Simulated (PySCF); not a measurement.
PySCF 2.14.0 with density-fitted response routines calculation with structure optimised with GFN2-xTB and σ from GIAO-PBE0/pcSseg-1; averaged over atoms made equivalent by symmetry, fast rotation or ring inversion, isolated molecule, single conformer, no relativistic terms.

Chemical shifts δ = σref − σ; ¹H (σ = 31.72 ppm) and ¹³C (σ = 186.93 ppm) vs TMS, all at this level. Shifts are as computed. Against solution values, carbons near 30 ppm lie about +3 ppm off and those near 130 ppm about +5 ppm. Of 1211 compounds with measured shifts, 218 miss one by over three times the rms of a fit or turn the order of signals round; such compounds aren't used in these exercises.

Problem. Order these molecules by the shift of their most shielded carbon, lowest δ first.
A. C=C1[SiH2][C@H]1C#CC
B. C#Cc1nn(C)cp1
C. N#C[C@@H]1CO[C@@H](F)[C@H](F)O1
D. COC(OC)(OC)OC
E. O=C=Cc1ccco1
F. O=CC=O

Solution. A (5.2 ppm, propargylic methyl carbon), E (25.8 ppm, terminal carbon of a ketene), B (42.6 ppm, methyl carbon bonded to N), D (52.9 ppm, methyl carbon bonded to O), C (59.0 ppm, sp3 CH bonded to O, α to a nitrile), F (196.0 ppm, aldehyde carbonyl carbon).

Problem. Order these molecules by the shift of their most deshielded carbon-bound hydrogen, lowest δ first.
A. COC(OC)(OC)OC
B. O=C=Cc1ccco1
C. N#C[C@@H]1CO[C@@H](F)[C@H](F)O1
D. O=CC=O
E. C#Cc1nn(C)cp1
F. C=C1[SiH2][C@H]1C#CC

Solution. A (3.51 ppm, hydrogen on a methyl carbon bonded to O), C (5.73 ppm, hydrogen on an sp3 CH bonded to F and O), F (6.93 ppm, hydrogen on a terminal =CH2 carbon), B (7.41 ppm, hydrogen on an aromatic CH next to the ring oxygen), E (8.57 ppm, hydrogen on an aromatic CH next to a ring nitrogen), D (9.26 ppm, hydrogen on an aldehyde carbonyl carbon).

Problem. How many ¹³C and ¹H signals does each give (equivalence by symmetry and fast rotation, but not about amide C–N or C=N bonds)? `N#C[C@@H]1CO[C@@H](F)[C@H](F)O1`, `C#Cc1nn(C)cp1`, `COC(OC)(OC)OC`, `C=C1[SiH2][C@H]1C#CC`, `O=CC=O`, `O=C=Cc1ccco1`

Solution. N#C[C@@H]1CO[C@@H](F)[C@H](F)O1: 5 C, 5 H; C#Cc1nn(C)cp1: 5 C, 3 H; COC(OC)(OC)OC: 2 C, 1 H; C=C1[SiH2][C@H]1C#CC: 6 C, 6 H; O=CC=O: 1 C, 1 H; O=C=Cc1ccco1: 6 C, 4 H.

Timing: 6 timed runs behind this (PBE0/pcSseg-1 NMR shielding; inputs of 6 to 21 atoms) needed 7 to 40 s of wall time each (median 23 s), on one thread of AMD EPYC or Arm Neoverse V1 (where recorded). Some hosts were shared with other jobs, which can slow a run.
